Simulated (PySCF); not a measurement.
Compound: C7H13As.
Bonds: C1–C2 (double), C2–C3, C3–C4, C4–C5 (double), C3–As6, As6–C7, C7–C8. Hydrogens: H9, H10 on C1; H11 on C2; H12 on C3; H13 on C4; H14, H15 on C5; H16 on As6; H17, H18 on C7; H19, H20, H21 on C8.

Method: PySCF, PBE0-D3(BJ)/def2-SVP geometry optimisation, gas phase; density fitting, grid level 1; the optimiser is geomeTRIC in internal coordinates, started from a GFN2-xTB structure with every atom displaced at random (about 0.01 Å).

Geometry at step 0:
```
atom  x, y, z in Å
C1     -2.6026   -2.3573   -0.2811
C2     -1.9381   -1.5217    0.4914
C3     -1.0396   -0.4533   -0.0104
C4     -1.1990    0.8433    0.6866
C5     -1.2617    2.0135    0.0793
As6     0.8834   -1.0827    0.3192
C7      1.8287    0.5092   -0.4016
C8      3.2990    0.5547    0.0140
H9     -2.5810   -2.2525   -1.3408
H10    -3.2653   -3.1018    0.1256
H11    -2.0090   -1.6083    1.5816
H12    -1.1117   -0.3348   -1.0798
H13    -1.3796    0.7875    1.7568
H14    -1.1785    2.1160   -0.9733
H15    -1.4062    2.9256    0.6381
H16     0.9242   -0.5862    1.7596
H17     1.3067    1.4304   -0.0791
H18     1.7446    0.4739   -1.4885
H19     3.3647    0.5764    1.1077
H20     3.7813   -0.3350   -0.3255
H21     3.7685    1.4253   -0.4020
```

Problem. What forces act on the atoms?

Solution. 
```tsv
atom	Fx (eV/Å)	Fy (eV/Å)	Fz (eV/Å)
C1	-0.542	-0.178	0.281
C2	0.479	0.479	0.492
C3	0.796	-0.070	1.099
C4	-0.653	-0.754	-0.116
C5	-0.025	0.655	0.655
As6	0.019	0.162	-0.375
C7	-0.014	0.306	0.448
C8	-1.609	-0.165	0.551
H9	0.101	-0.012	-1.145
H10	-0.268	-0.502	0.246
H11	-0.021	-0.025	0.072
H12	-0.050	0.026	-0.801
H13	0.172	-0.016	0.411
H14	0.154	0.045	-1.301
H15	-0.066	0.428	0.289
H16	-0.041	-0.010	0.127
H17	-0.009	-0.227	-0.006
H18	-0.067	-0.125	-0.414
H19	0.212	0.135	0.164
H20	0.841	-0.874	-0.382
H21	0.590	0.722	-0.296
```

The largest, 1.71 eV/Å, acts on C8; the rms over all components is 0.499 eV/Å. The forces sum to zero within rounding, as they must for an isolated molecule in no field.

Problem. Give the force on C8 in Eh/bohr and in nN.

Solution. 1.709 eV/Å ÷ 51.422 = 0.03323 Eh/bohr, and 1.709 eV/Å × 1.602 = 2.74 nN.

Problem. How far is this geometry from the end of the optimisation?

Solution. 0.187 eV above it, and 0.072 Å rms away after alignment. The bonds farthest from their final lengths, with half the difference of the two atoms' forces along the bond (positive lengthens):

| bond | now (Å) | final (Å) | force along bond (eV/Å) |
| --- | --- | --- | --- |
| C8–H20 | 1.067 | 1.102 | +1.00 |
| C5–H14 | 1.061 | 1.095 | +0.95 |
| C1–H9 | 1.065 | 1.095 | +0.72 |
| C8–H21 | 1.073 | 1.102 | +1.01 |
| C3–As6 | 2.050 | 2.025 | -0.52 |
| C3–H12 | 1.078 | 1.103 | +0.98 |

The angle farthest from its final value is C4–C3–As6, 107.1° against 111.4°.

Of the 6 listed bonds off by 0.010 Å or more, this force points towards the final length in 6.

The cost below is that of the whole optimisation. Time: 81 s wall; peak memory 0.95 GiB. Hardware: one thread, Intel Xeon 6975P-C (x86_64), no GPU, shared host with 192 logical CPUs at a one-minute load of 20.
